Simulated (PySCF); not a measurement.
**Rf¹⁰⁰⁺ (rutherfordium, charge +100): Hartree-Fock from Schrödinger to Dirac-Coulomb-Breit**

Occupied: 1s1/2, 2s1/2. Hartree-Fock calculated with PySCF 2.14 in an even-tempered Gaussian basis (15 s from 37 bohr⁻², ratio 2.7; 14 p from 45 bohr⁻², ratio 2.7), Gaussian nucleus throughout. NR is non-relativistic, sf-X2C the spin-free one-electron X2C Hamiltonian, X2C adds the bare one-electron spin-orbit term, X2C-SNSO screens it by Boettger's factors, DC is four-component Dirac-Coulomb, and the Gaunt and Breit terms are added at first order (total energies over the DC spinors, levels after relaxing the spinors in that mean field). QED terms are absent. Levels marked empty are virtual spinors of this ion.

| level (eV) | NR | sf-X2C | X2C | X2C-SNSO |
| --- | --- | --- | --- | --- |
| 1s1/2 | -144258.6 | -173310.0 | -173310.0 | -173310.0 |
| 2s1/2 | -35245.4 | -44374.6 | -44374.6 | -44374.6 |
| 2p1/2 (empty) | -34651.3 | -37595.7 | -43610.4 | -43440.2 |
| 2p3/2 (empty) | -34651.3 | -37595.7 | -35756.9 | -35788.2 |
| 3s1/2 (empty) | -15315.4 | -18391.1 | -18391.1 | -18391.1 |

Problem. Where do the four-component calculations put these levels?

Solution. 1s1/2: DC -173653.4, DC+Gaunt -173089.7, DC+Breit -173097.4; 2s1/2: DC -44427.4, DC+Gaunt -44351.5, DC+Breit -44359.4; 2p1/2 (empty): DC -43520.4, DC+Gaunt -43386.2, DC+Breit -43400.3; 2p3/2 (empty): DC -35798.1, DC+Gaunt -35738.9, DC+Breit -35753.7; 3s1/2 (empty): DC -18405.5, DC+Gaunt -18385.0, DC+Breit -18388.2 (eV).

| Hamiltonian | E (hartree) | E − E(DC) (hartree) | CPU seconds |
| --- | --- | --- | --- |
| NR | -13355.0495 | 2894.2605 | 0.16 |
| sf-X2C | -16234.5749 | 14.7352 | 0.11 |
| X2C | -16234.5749 | 14.7352 | 0.1 |
| X2C-SNSO | -16234.5749 | 14.7352 | 0.1 |
| DC | -16249.3101 | 0.0000 | 2.1 |
| DC+Gaunt | -16225.5702 | 23.7398 | 3.5 |
| DC+Breit | -16226.1567 | 23.1534 | 30 |

Weight of the small component: 1s1/2 0.172, 2s1/2 0.0437, 2p1/2 0.0435, 2p3/2 0.0356, 3s1/2 0.0181.

Koopmans' value for the highest occupied level at DC+Breit: 44359.4 eV, against an ionisation energy of 44300 ± 500 eV (theoretical estimate listed by NIST; NIST Atomic Spectra Database, ionization energies); the former lacks relaxation, correlation, QED and recoil.

The whole ladder took 37 s of wall time on 1 thread of Intel(R) Xeon(R) 6975P-C (shared host), launched as `OMP_NUM_THREADS=1 python relrun2.py TASK.json OUT` (a driver that calls PySCF for each Hamiltonian).
